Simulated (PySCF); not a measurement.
yttrium atom (Y), doublet (typed; the unrestricted solution is spin-contaminated) (core potentials on Y).

The PySCF input:
```python
from pyscf import gto, scf, dft

mol = gto.M(
    atom='''
Y     0.00000000    0.00000000    0.00000000
''',
    basis='def2-tzvp',
    ecp={'Y': 'def2-tzvp'},
    spin=1,
    verbose=3,
)

mf = dft.UKS(mol)
mf.xc = 'pbe0'
mf.kernel()
mf.analyze()
```

Q: What is the computed HOMO energy (PBE0/def2-TZVP in PySCF)?

A: -3.88 eV

This value belongs to the state on which the SCF converged, which isn't shown to be the lowest.
